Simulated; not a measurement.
The silicon ion Si3+, configuration [Ne] 3s1. All-electron calculation, Dirac Kohn-Sham, exchange-only B88, spin-unpolarised, spherical densities, finite nucleus; Fermi nuclear charge, rms radius 3.1224 fm. Program: a radial shooting solver on a logarithmic mesh with Libxc functionals.

Unscreened Slater integrals over Kohn-Sham orbitals (cm^-1). Large and small components are both included. Empty in this configuration: 3p1/2.

integral,value
"F0(3s1/2,3s1/2)",106610
"F0(3s1/2,2p3/2)",140860
"G1(3s1/2,2p3/2)",11259
"F0(3s1/2,2p1/2)",140920
"G1(3s1/2,2p1/2)",11249
"F0(3s1/2,2s1/2)",139890
"G0(3s1/2,2s1/2)",8942.1
"F0(3s1/2,3p1/2)",100780
"G1(3s1/2,3p1/2)",67327
"F0(2p3/2,2p3/2)",377450
"F2(2p3/2,2p3/2)",173110
"F0(2p3/2,2p1/2)",378230
"G2(2p3/2,2p1/2)",173220
"F0(2p3/2,2s1/2)",361710
"G1(2p3/2,2s1/2)",215740
"F0(2p3/2,3p1/2)",129590
"G2(2p3/2,3p1/2)",9714.0
"F0(2p1/2,2p1/2)",379030
"F0(2p1/2,2s1/2)",362360
"G1(2p1/2,2s1/2)",215760
"F0(2p1/2,3p1/2)",129650
"G0(2p1/2,3p1/2)",9939.1
"F0(2s1/2,2s1/2)",351550
"F0(2s1/2,3p1/2)",128300
"G1(2s1/2,3p1/2)",7737.2
"F0(3p1/2,3p1/2)",95896

Timing: the calculation behind this took 0.1 s of wall time on one thread of Intel Xeon Platinum 8259CL. The host was shared with other jobs, which can slow a run.
